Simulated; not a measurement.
```yaml
crystal:
  periodic: [false, false, false]
  atoms:
    - {symbol: N, position_ang: [-5.710834, -0.074625, 2.088197]}
    - {symbol: C, position_ang: [-3.463679, 0.389778, 2.165057]}
    - {symbol: C, position_ang: [-1.009082, 0.665975, 2.127721]}
    - {symbol: Si, position_ang: [0.680304, 1.386870, -0.854336]}
    - {symbol: Si, position_ang: [3.452254, -1.900088, -1.903928]}
    - {symbol: H, position_ang: [-6.935209, 1.373514, 2.386495]}
    - {symbol: H, position_ang: [0.004815, 0.428342, 3.894959]}
    - {symbol: H, position_ang: [-1.233061, 1.736457, -2.883886]}
    - {symbol: H, position_ang: [2.151746, 3.774816, -0.594778]}
    - {symbol: H, position_ang: [2.020367, -4.271459, -2.380635]}
    - {symbol: H, position_ang: [5.241766, -2.350401, 0.220843]}
    - {symbol: H, position_ang: [4.945932, -1.263301, -4.201646]}
basis:
  gaussian: {orbitals: ANO-RCC-VTZP}
total_charge: -1
magnetization: {spin_polarized: true, initial_magnetization: 1}
hamiltonian: {xc: {name: wB97}}
```

```sh
$ dft run in.yaml --threads 4 --pin off --events-out ev --progress --plain --max-ram 10444MiB
```

It prints (some lines left out):

```
Functional definition: wB97
1742 factors; their error is unknown
686 factors; integrals over basis functions are off by at most 2.1e-4 eV
mean field evaluation 1: about -19395.6244 eV, gradient 5.4e1 eV
mean field evaluation 2: about -18980.9436 eV, gradient 2.0e2 eV
mean field evaluation 4: about -19364.5434 eV, gradient 7.6e1 eV
mean field evaluation 8: about -19425.1718 eV, gradient 2.2e0 eV
mean field evaluation 16: about -19426.4182 eV, gradient 2.5e0 eV
mean field evaluation 32: about -19428.5738 eV, gradient 6.6e-2 eV
mean field evaluation 96: about -19429.4123 eV, gradient 1.4e0 eV
mean field -19430.27426860 eV, -714.0494090581 hartree, gradient 2.9e-6 eV, S^2 6.919374; 8 other end points of the search recorded, 0 dependent functions left out
reference -19430.27424554 eV, -714.0494082108 hartree; 28, 27 occupied and 228, 229 virtual orbitals, 1742 factors
Total energy: -19430.27424554 eV, -714.0494082108 hartree
Relativity: scalar
```

Problem. Something in this input is off. What?

Solution. The coordinates are in bohr but typed as ångström. Self-consistency was reached. The result belongs to that input, not to the molecule as meant.
